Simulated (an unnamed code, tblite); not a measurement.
Removing and adding an electron: Zr(C5H4Me)H3 (C₆H₁₀Zr). Total charge 0; singlet. Geometry: PBE-D4/def2-SVP. The unnamed code, gas phase; energy differences of separate SCF runs; the oxidised species was run as a doublet alone; the reduced species was run as a doublet alone.

```xyz
17

Zr   -1.509    0.145    0.708
C     0.562   -0.334   -0.589
C     0.518   -1.324   -1.714
C     0.321    1.073   -0.689
C     0.454    1.642    0.615
C     0.783    0.596    1.523
C     0.847   -0.624    0.783
H     0.231   -2.332   -1.356
H     1.518   -1.410   -2.192
H    -0.198   -1.014   -2.501
H     0.081    1.616   -1.610
H     0.295    2.695    0.880
H     0.931    0.708    2.604
H     1.074   -1.617    1.188
H    -1.643   -1.713    0.919
H    -2.351    0.788   -0.838
H    -1.915    1.105    2.267
```

In the def2 sets Zr takes a core potential; there is no spin–orbit coupling. The xTB rows come from tblite. LC-ωPBE has ω = 0.4 bohr⁻¹.

| level | −HOMO (eV) | vertical IE (eV) | −LUMO (eV) | vertical EA (eV) | HOMO–LUMO gap (eV) | IE − EA (eV) | remarks |
| --- | --- | --- | --- | --- | --- | --- | --- |
| GFN1-xTB | 11.07 | 13.58 | 8.86 | 6.01 | 2.20 | 7.58 | – |
| GFN2-xTB | 10.02 | 12.59 | 7.62 | 4.71 | 2.40 | 7.88 | – |
| PBE0-D4/def2-TZVPD | 7.45 | – | 1.57 | 0.22 | 5.88 | – | HOMO above zero (-1 doublet) |
| LC-ωPBE/def2-TZVP | 9.97 | 9.31 | -0.53 | – | 10.50 | – | – |

Task: Estimate the rows for PBE-D4/def2-TZVPD, PBE0-D4/def2-TZVP, LC-ωPBE/def2-TZVPD.

Result: 
| level | −HOMO (eV) | vertical IE (eV) | −LUMO (eV) | vertical EA (eV) | HOMO–LUMO gap (eV) | IE − EA (eV) | remarks |
| --- | --- | --- | --- | --- | --- | --- | --- |
| PBE-D4/def2-TZVPD | 6.27 | – | 2.45 | 0.26 | 3.82 | – | HOMO above zero (-1 doublet) |
| PBE0-D4/def2-TZVP | 7.45 | 9.16 | 1.57 | – | 5.88 | – | – |
| LC-ωPBE/def2-TZVPD | 9.97 | – | -0.52 | 0.22 | 10.49 | – | – |

Relaxing the oxidised species (PBE-D4/def2-SVP) changes its energy by -1.41 eV at PBE0-D4/def2-TZVP, so the adiabatic ionisation energy to this nearest minimum is 7.76 eV. On the way the bond Zr1–H16 breaks and C4–H16 forms.  Run but left out: PBE-D4/def2-TZVP (charge +1 doublet: an occupied level 0.03 eV above an empty one).   A HOMO above zero means that the electron is unbound at that level or that self-interaction error raises the level; the energy of removing that electron tells which. Raw xTB energy differences between charge states are shifted by several eV; the methods need an empirical correction for them.

Time and hardware: 17 timed runs behind this (inputs of 17 atoms), on 1 to 2 threads of AMD EPYC 7R13, plus one NVIDIA H100 GPU for 11 of the runs. Among them: PBE-D4/def2-TZVPD single point in the unnamed code (2 runs), 2 to 4.8 s each on one NVIDIA H100 GPU, with 2 threads; PBE0-D4/def2-TZVP single point in the unnamed code (3 runs), 2.4 to 6.5 s each on one NVIDIA H100 GPU, with 2 threads; LC-wPBE/def2-TZVPD single point in the unnamed code (2 runs), 2.7 to 9 s each on one NVIDIA H100 GPU, with 2 threads. Each time covers all that its run computed. The hosts and some GPUs were shared, so the times are rough. The unnamed code was a development build.
